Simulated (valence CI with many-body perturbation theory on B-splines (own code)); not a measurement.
**Sensitivity of CI+MBPT for At III**

Computed by valence CI with perturbative core correlation (CI+MBPT): five valence electrons over a frozen Dirac-Fock core [Xe] 4f14 5d10, a basis of 6 s, 6 p, 5 d, 3 f, 1 g functions for each j, with the one-electron correlation potential Σ1 (screened to all orders), the two-electron term Σ2, the three-electron term Σ3, Breit, model QED; selected single and double excitations, second order for the rest, scaled by the run's own slope (own B-spline code, finite nucleus).

No measured levels were compared; by estimate levels hold to about 250 cm⁻¹ or 0.2 % of their energy and the worst to 1 %, as in measured heavy ions of charge 2 to 7. Among the levels kept, up to 1500 cm⁻¹ of a level comes from second order outside the variational space, and about a tenth of that is noise between levels of different J, which matters for small intervals.

The reference run has the lowest level (6s^2 6p1/2^2 6p3/2) J=3/2 and an ionisation energy of 26.4748 eV. Its largest variational space holds 10000 state functions.

Levels are named by their leading jj configuration (3d3/2^4 stands for four electrons in 3d with j = 3/2), which in mixed levels can hold well under half, so a name can repeat and another be missing. Letters in brackets count levels of one name in rising energy.

Changed runs:
A. highest l in the core sums 6 → 7
B. scale of Σ2 1 → 0.5
C. core polarisation of operators on → off; orbitals per symmetry with explicit Σ2 and valence Breit (the others get mean screening factors) 5 → 2
D. scale of Σ1 1 → 2 (bad on purpose)

Excitation energies of the reference run in cm⁻¹, and shifts in cm⁻¹:

```
                          Level  Reference        A        B        C        D
     (6s^2 6p1/2 6p3/2^2) J=3/2      23224      -23     -201      -16    +1804
     (6s^2 6p1/2 6p3/2^2) J=5/2      29241      -24      -80     -2.3    +1994
     (6s^2 6p1/2 6p3/2^2) J=1/2      38173      -23      +59     +106    +2213
           (6s^2 6p3/2^3) J=3/2      62074      -47     -287      +88    +4119
        (6s^2 6p1/2^2 7s) J=1/2      93583      -53    +1375     +382    +6093
     (6s^2 6p1/2^2 6d3/2) J=3/2      96744      -55     +262     +318    +5831
     (6s^2 6p1/2^2 6d5/2) J=5/2     100217      -57     -293     +252    +5736
     (6s 6p1/2^2 6p3/2^2) J=5/2     110319      -56     -651      +71    +5618
     (6s^2 6p1/2^2 7p1/2) J=1/2     116298      -62    +1302     +507    +6314
 (6s^2 6p1/2 6p3/2 6d3/2) J=3/2     117170      -70     -494     +155    +6755
(6s^2 6p1/2 6p3/2 7s) J=3/2 [a]     118421      -76     +980     +321    +8003
    (6s^2 6p1/2 6p3/2 7s) J=1/2     119183      -75              +270         
         Ionisation energy (eV)    26.4748  -0.0099  +0.1821  +0.0633  +0.9612
```

A blank means that the level has no clear partner in that run.

Time and hardware: 5 timed runs behind this took 1.7 to 2.2 min of wall time each (median 2.1 min), on one thread of Arm Neoverse V1. The hosts were shared, so the times are rough.
